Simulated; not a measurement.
Relaxation of GeH5 (start shape: square pyramidal). Method: frozen-core CCSD(T)/def2-TZVP, unrestricted.

Input:
```yaml
crystal:
  periodic: [false, false, false]
  atoms:
    - { symbol: Ge, position_ang: [0.0, 0.0, -0.0443] }
    - { symbol: H, position_ang: [0.0, 0.0, 1.5348] }
    - { symbol: H, position_ang: [1.5446, 0.0, -0.3726] }
    - { symbol: H, position_ang: [0.0, 1.5446, -0.3726] }
    - { symbol: H, position_ang: [-1.5446, 0.0, -0.3726] }
    - { symbol: H, position_ang: [0.0, -1.5446, -0.3726] }
basis:
  gaussian: { orbitals: def2-TZVP }
correlation:
  method: ccsd_t
scf:
  omitted_lower_state_checks: [cluster_reference, increment]
magnetization:
  spin_polarized: true
  initial_magnetization: 1
relax:
  f_tol: 0.004
  max_steps: 150
  escape_saddle: false
```

Output:

```
[...]
perturbative tasks: 12240 of 16320
perturbative tasks: 13056 of 16320
perturbative tasks: 13872 of 16320
perturbative tasks: 14688 of 16320
perturbative tasks: 15504 of 16320
perturbative correction -0.27387600 eV, -0.0100647574 hartree
the calculation of the forces begins
relax step   2: F+E_penalty+E_count = -56557.42427763 eV  Δ(F+E_penalty+E_count) = -1.251e-1 eV  max|allowed force component| = 2.183e-1 eV/Å  Δτ_max = 0.1133 Å  (39 SCF iters, accepted)
these checks for a lower state are left out or cut short: starts, cluster_reference, orbital_swaps, neighbouring_geometries, increment
integrals: 0.08 GiB planned
608 factors; integrals over basis functions are off by at most 5.0e-4 eV
mean field: 0.19 GiB planned
mean field evaluation 32: about -56548.6796 eV, gradient 3.1e-5 eV
mean field -56548.67955187 eV, -2078.1256434595 hartree, gradient 1.9e-6 eV, S^2 0.816224; 0 other end points of the search recorded, 0 dependent functions left out
9 core orbitals not correlated
reference -56548.67955187 eV, -2078.1256434595 hartree; 10, 9 occupied and 59, 60 virtual orbitals, 608 factors
densities: 0.49 GiB planned
second order -7.73156617 eV of doubles, -0.00000000 eV of singles
coupled cluster: 0.36 GiB planned
cycle   1  -8.01208360 eV  change   -2.8e-1 eV  update   8.3e-2  0.40 s
cycle   2  -8.40855609 eV  change   -4.0e-1 eV  update   3.2e-2  0.38 s
cycle   3  -8.46712168 eV  change   -5.9e-2 eV  update   1.5e-2  0.38 s
cycle   4  -8.47104165 eV  change   -3.9e-3 eV  update   5.2e-3  0.38 s
cycle   5  -8.47254573 eV  change   -1.5e-3 eV  update   1.4e-3  0.38 s
cycle   6  -8.47244418 eV  change    1.0e-4 eV  update   4.5e-4  0.38 s
cycle   7  -8.47257778 eV  change   -1.3e-4 eV  update   1.1e-4  0.38 s
cycle   8  -8.47262231 eV  change   -4.5e-5 eV  update   3.4e-5  0.38 s
cycle   9  -8.47262355 eV  change   -1.2e-6 eV  update   1.0e-5  0.38 s
cycle  10  -8.47262194 eV  change    1.6e-6 eV  update   2.9e-6  0.38 s
cycle  11  -8.47262278 eV  change   -8.4e-7 eV  update   9.9e-7  0.44 s
perturbative tasks: 0 of 16320
perturbative tasks: 816 of 16320
perturbative tasks: 1632 of 16320
perturbative tasks: 2448 of 16320
perturbative tasks: 3264 of 16320
perturbative tasks: 4080 of 16320
perturbative tasks: 4896 of 16320
perturbative tasks: 5712 of 16320
perturbative tasks: 6528 of 16320
perturbative tasks: 7344 of 16320
perturbative tasks: 8160 of 16320
perturbative tasks: 8976 of 16320
perturbative tasks: 9792 of 16320
perturbative tasks: 10608 of 16320
perturbative tasks: 11424 of 16320
perturbative tasks: 12240 of 16320
perturbative tasks: 13056 of 16320
perturbative tasks: 13872 of 16320
perturbative tasks: 14688 of 16320
perturbative tasks: 15504 of 16320
perturbative correction -0.27343597 eV, -0.0100485864 hartree
the calculation of the forces begins
relax step   3: F+E_penalty+E_count = -56557.42561062 eV  Δ(F+E_penalty+E_count) = -1.333e-3 eV  max|allowed force component| = 4.229e-2 eV/Å  Δτ_max = 0.0099 Å  (31 SCF iters, accepted)
these checks for a lower state are left out or cut short: starts, cluster_reference, orbital_swaps, neighbouring_geometries, increment
integrals: 0.08 GiB planned
608 factors; integrals over basis functions are off by at most 5.0e-4 eV
mean field: 0.19 GiB planned
mean field -56548.67964494 eV, -2078.1256468799 hartree, gradient 1.8e-6 eV, S^2 0.816237; 0 other end points of the search recorded, 0 dependent functions left out
9 core orbitals not correlated
reference -56548.67964494 eV, -2078.1256468799 hartree; 10, 9 occupied and 59, 60 virtual orbitals, 608 factors
densities: 0.49 GiB planned
second order -7.73109443 eV of doubles, -0.00000000 eV of singles
coupled cluster: 0.36 GiB planned
cycle   1  -8.01182285 eV  change   -2.8e-1 eV  update   8.3e-2  0.40 s
cycle   2  -8.40844148 eV  change   -4.0e-1 eV  update   3.2e-2  0.38 s
cycle   3  -8.46701245 eV  change   -5.9e-2 eV  update   1.5e-2  0.37 s
cycle   4  -8.47094142 eV  change   -3.9e-3 eV  update   5.2e-3  0.37 s
cycle   5  -8.47244297 eV  change   -1.5e-3 eV  update   1.4e-3  0.37 s
cycle   6  -8.47234169 eV  change    1.0e-4 eV  update   4.5e-4  0.37 s
cycle   7  -8.47247539 eV  change   -1.3e-4 eV  update   1.1e-4  0.37 s
cycle   8  -8.47251994 eV  change   -4.5e-5 eV  update   3.4e-5  0.37 s
cycle   9  -8.47252108 eV  change   -1.1e-6 eV  update   1.0e-5  0.37 s
cycle  10  -8.47251970 eV  change    1.4e-6 eV  update   2.9e-6  0.38 s
cycle  11  -8.47252045 eV  change   -7.5e-7 eV  update   9.9e-7  0.37 s
perturbative tasks: 0 of 16320
perturbative tasks: 816 of 16320
perturbative tasks: 1632 of 16320
perturbative tasks: 2448 of 16320
perturbative tasks: 3264 of 16320
perturbative tasks: 4080 of 16320
perturbative tasks: 4896 of 16320
perturbative tasks: 5712 of 16320
perturbative tasks: 6528 of 16320
perturbative tasks: 7344 of 16320
perturbative tasks: 8160 of 16320
perturbative tasks: 8976 of 16320
perturbative tasks: 9792 of 16320
perturbative tasks: 10608 of 16320
perturbative tasks: 11424 of 16320
perturbative tasks: 12240 of 16320
perturbative tasks: 13056 of 16320
perturbative tasks: 13872 of 16320
perturbative tasks: 14688 of 16320
perturbative tasks: 15504 of 16320
perturbative correction -0.27349590 eV, -0.0100507890 hartree
the calculation of the forces begins
relax step   4: F+E_penalty+E_count = -56557.42566130 eV  Δ(F+E_penalty+E_count) = -5.068e-5 eV  max|allowed force component| = 3.241e-4 eV/Å  Δτ_max = 0.0018 Å  (34 SCF iters, accepted)
these checks for a lower state are left out or cut short: cluster_reference, increment
integrals: 0.08 GiB planned
608 factors; integrals over basis functions are off by at most 5.0e-4 eV
mean field: 0.19 GiB planned
mean field -56548.67964494 eV, -2078.1256468799 hartree, gradient 1.8e-6 eV, S^2 0.816237; 1 other end points of the search recorded, 0 dependent functions left out
9 core orbitals not correlated
reference -56548.67964494 eV, -2078.1256468799 hartree; 10, 9 occupied and 59, 60 virtual orbitals, 608 factors
densities: 0.49 GiB planned
second order -7.73109443 eV of doubles, -0.00000000 eV of singles
coupled cluster: 0.36 GiB planned
cycle   1  -8.01182285 eV  change   -2.8e-1 eV  update   8.3e-2  0.39 s
cycle   2  -8.40844148 eV  change   -4.0e-1 eV  update   3.2e-2  0.37 s
cycle   3  -8.46701245 eV  change   -5.9e-2 eV  update   1.5e-2  0.37 s
cycle   4  -8.47094142 eV  change   -3.9e-3 eV  update   5.2e-3  0.37 s
cycle   5  -8.47244297 eV  change   -1.5e-3 eV  update   1.4e-3  0.37 s
cycle   6  -8.47234169 eV  change    1.0e-4 eV  update   4.5e-4  0.41 s
cycle   7  -8.47247539 eV  change   -1.3e-4 eV  update   1.1e-4  0.37 s
cycle   8  -8.47251995 eV  change   -4.5e-5 eV  update   3.4e-5  0.37 s
cycle   9  -8.47252110 eV  change   -1.2e-6 eV  update   1.0e-5  0.37 s
cycle  10  -8.47251970 eV  change    1.4e-6 eV  update   2.9e-6  0.37 s
cycle  11  -8.47252042 eV  change   -7.3e-7 eV  update   9.9e-7  0.37 s
perturbative tasks: 0 of 16320
perturbative tasks: 816 of 16320
perturbative tasks: 1632 of 16320
perturbative tasks: 2448 of 16320
perturbative tasks: 3264 of 16320
perturbative tasks: 4080 of 16320
perturbative tasks: 4896 of 16320
perturbative tasks: 5712 of 16320
perturbative tasks: 6528 of 16320
perturbative tasks: 7344 of 16320
perturbative tasks: 8160 of 16320
perturbative tasks: 8976 of 16320
perturbative tasks: 9792 of 16320
perturbative tasks: 10608 of 16320
perturbative tasks: 11424 of 16320
perturbative tasks: 12240 of 16320
perturbative tasks: 13056 of 16320
perturbative tasks: 13872 of 16320
perturbative tasks: 14688 of 16320
perturbative tasks: 15504 of 16320
perturbative correction -0.27349590 eV, -0.0100507888 hartree
the calculation of the forces begins
mean field evaluation 64: about -56548.6776 eV, gradient 2.8e-2 eV
Total energy: -56557.42566126 eV, -2078.4470570514 hartree
Atom 0 at    -0.000000     0.000000     0.073404 Å, force    -0.000000    -0.000000    -0.000324 eV/Å
Atom 1 at    -0.000000     0.000000     1.602182 Å, force     0.000000     0.000000    -0.000046 eV/Å
Atom 2 at     1.528638    -0.000000    -0.418872 Å, force     0.000220    -0.000000     0.000092 eV/Å
Atom 3 at     0.000000     1.528638    -0.418872 Å, force     0.000000     0.000220     0.000093 eV/Å
Atom 4 at    -1.528638    -0.000000    -0.418872 Å, force    -0.000220     0.000000     0.000092 eV/Å
Atom 5 at     0.000000    -1.528638    -0.418872 Å, force     0.000000    -0.000220     0.000093 eV/Å
Dipole moment:     0.000000     0.000000    -0.021493 e Å
Checks for a lower state left out: cluster_reference, increment
```

Vibrations at the relaxed geometry, end of the output:

```
the calculation of the forces begins
WARN: phonons: modes at or below zero, which the zero-point energy, F, S and C_V leave out: 3, the lowest at -420.27 cm⁻¹ …
Total energy: -56557.42566707 eV, -2078.4470572648 hartree
Atom 0 at     0.000000     0.000000     0.073404 Å, force     0.000000    -0.000000    -0.000329 eV/Å
Atom 1 at     0.000000     0.000000     1.602182 Å, force    -0.000000    -0.000000    -0.000043 eV/Å
Atom 2 at     1.528638     0.000000    -0.418872 Å, force     0.000212     0.000000     0.000093 eV/Å
Atom 3 at     0.000000     1.528638    -0.418872 Å, force     0.000000     0.000212     0.000093 eV/Å
Atom 4 at    -1.528638     0.000000    -0.418872 Å, force    -0.000212     0.000000     0.000093 eV/Å
Atom 5 at     0.000000    -1.528638    -0.418872 Å, force     0.000000    -0.000212     0.000093 eV/Å
Dipole moment:    -0.000000     0.000000    -0.021493 e Å
Vibrations: -420.27 -127.98 -127.98 746.98 851.92 851.92 1028.39 1453.23 1758.88 1758.88 1913.46 2211.51 cm⁻¹, zero-point energy 0.779562 eV
Checks for a lower state left out: cluster_reference, increment
```

Outcome: the intended bonds are there, in a shape that is distorted square pyramidal; saddle of order 3, 420i, 128i, 128i cm⁻¹. The symmetry of the start probably held the run here. Following the imaginary modes down leads 16.5 kcal/mol lower, to a shallow minimum of a very loose contact (lowest mode 35 cm⁻¹) (separated GeH4 + H (closest contact H···H 3.8 Å), [GeH4].[H]; C3v). At that end: Which piece holds the spin is not read from the run. At that end: Distances between the pieces and their soft modes are only loosely converged. <S²> of the reference = 0.75. Bonds are judged by distance (1.2 times the sum of covalent radii, 1.32 for bridging hydrogen, 1.5 where pieces are held stiffly; atoms across a flat four-ring of two O, N, S or halogen bridges, and doubly bridged s-block atoms, are not joined).
